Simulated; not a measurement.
`[OH][AlH][CH2]N[SiH3]` + `COCS` → `CO[CH2][AlH][OH]` + `[SiH3]NCS`  (formal exchange of groups at the Al–C bond)

Calculated with an electronic-structure code (gas phase, PBE0-D4/def2-TZVP geometries, no zero-point term in ΔE). CBS: MP2 limit from def2 TZ/QZ plus the TZ coupled-cluster correction, frozen cores. This one scheme is used for every species. DFT in def2-TZVPP. B3LYP here is the variant with VWN-RPA as its local correlation; programs differ in this. One conformer a species, not always the lowest.

| level | ΔE (kJ/mol) |
| --- | --- |
| r2SCAN-D4 | 21.9 |
| B2PLYP | 15.6 |
| PBE | 20.4 |
| r2SCAN | 21.7 |
| PBE0 | 21.7 |
| B3LYP | 13.2 |
| HF/CBS(def2) | 9.5 |
| MP2/CBS(def2) | 21.0 |

Question: What does CCSD(T)/CBS give? (Best estimate.)

Answer: the program gave: +20.0 kJ/mol. The listed levels differ from it by 1.9, -4.4, 0.4, 1.7, 1.7, -6.8, -10.5, 1.0 kJ/mol.

Largest T1 diagnostic among the species: 0.012.

In def2-TZVPP, CCSD(T) changes the Hartree–Fock value by +9.7 kJ/mol (the triples alone add +1.5 kJ/mol) and MP2 changes it by +10.8 kJ/mol.

CCSD(T)/CBS has its own doubt, a few kJ/mol and more with outer-core shells, so smaller differences from it don't rank the levels.

Wall-clock times of runs on species here (10 to 13 atoms): PBE0-D4/def2-TZVPP single point (4 runs), 2.1 to 4.6 s each on 2 to 4 threads; PBE0-D4/def2-TZVP vibrational analysis, 2 min on 4 threads. They ran on various AMD EPYC, Arm Neoverse and Intel Xeon processors. The hosts were shared with other jobs. The program was a development build.
